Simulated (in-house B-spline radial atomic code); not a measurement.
Checks on a self-consistent run for Cm XVI (Cm15+), [Xe] 4f14 5d10 (5f5/2)1 6s2. Computed with an all-electron radial atomic-structure program (B-spline basis): Dirac-Hartree-Fock, average of the jj configuration, Fermi nucleus of rms radius 5.81532 fm.

| orbital | q | ε (Eh) | <1/r> | <r²> | small-component weight |
| --- | --- | --- | --- | --- | --- |
| 1s1/2 | 2 | -4758.38738 | 132.364 | 0.000231812 | 0.14068 |
| 2s1/2 | 2 | -918.97977 | 33.803 | 0.00338786 | 0.033463 |
| 2p1/2 | 2 | -886.88977 | 33.745 | 0.002316 | 0.03362 |
| 2p3/2 | 4 | -712.54647 | 23.9321 | 0.00347313 | 0.027923 |
| 3s1/2 | 2 | -246.12908 | 12.25 | 0.0219134 | 0.011578 |
| 3p1/2 | 2 | -231.51266 | 12.1488 | 0.0196313 | 0.011531 |
| 3p3/2 | 4 | -190.49232 | 9.55853 | 0.0256615 | 0.0098732 |
| 3d3/2 | 4 | -167.73160 | 9.44126 | 0.0192027 | 0.0097277 |
| 3d5/2 | 6 | -159.66546 | 8.94155 | 0.020794 | 0.0093209 |
| 4s1/2 | 2 | -73.54812 | 5.24912 | 0.100487 | 0.0042568 |
| 4p1/2 | 2 | -66.82018 | 5.13759 | 0.0998094 | 0.0041555 |
| 4p3/2 | 4 | -55.73808 | 4.27625 | 0.125238 | 0.0035614 |
| 4d3/2 | 4 | -45.09264 | 4.09601 | 0.123179 | 0.0033388 |
| 4d5/2 | 6 | -43.06699 | 3.92094 | 0.13111 | 0.0031884 |
| 4f5/2 | 6 | -29.02308 | 3.65854 | 0.121633 | 0.0028245 |
| 4f7/2 | 8 | -28.46683 | 3.59222 | 0.12542 | 0.0027612 |
| 5s1/2 | 2 | -24.82195 | 2.35842 | 0.416561 | 0.0014181 |
| 5p1/2 | 2 | -21.99912 | 2.24952 | 0.4466 | 0.0013231 |
| 5p3/2 | 4 | -19.13702 | 1.94629 | 0.547923 | 0.0011309 |
| 5d3/2 | 4 | -14.82695 | 1.76396 | 0.641372 | 0.0009638 |
| 5d5/2 | 6 | -14.31558 | 1.70042 | 0.678811 | 0.00091693 |
| 5f5/2 | 1 | -9.67443 | 1.39603 | 0.952421 | 0.00065205 |
| 6s1/2 | 2 | -10.67114 | 1.17816 | 1.51244 | 0.00051532 |

Electron-electron repulsion V_ee = 10247.9895 hartree.

(1) What total energy follows from the eigenvalues?

(2) Does the Dirac virial theorem hold?

(3) What diamagnetic shielding (Lamb formula) and susceptibility (Langevin formula) do the radii give?

Answers

(1) The eigenvalues count the repulsion twice, so E = Σqε - V_ee = -21015.614 - 10247.989 = -31263.604 hartree; the run printed -31263.604.

(2) For a point nucleus E = -2c²Σq·w, with w the small-component weight. Here Σq·w = 0.83141 and c = 137.0360, so the ratio E/(-2c²Σq·w) is 1.001207; the finite nucleus accounts for the departure from 1.

(3) σ = (α²/3)Σq<1/r> = 840.487/(3·137.036²) = 14919 ppm, and χ = -0.79199×10⁻⁶·Σq<r²> = -14.94×10⁻⁶ cm³/mol with Σq<r²> = 18.861 bohr². Both are non-relativistic formulas without the paramagnetism of open shells; for so heavy an element the full relativistic shielding is larger by tens of per cent and can be twice as large.

Time and hardware: the run behind this needed 1.6 s (wall time) on one thread (processor not recorded).
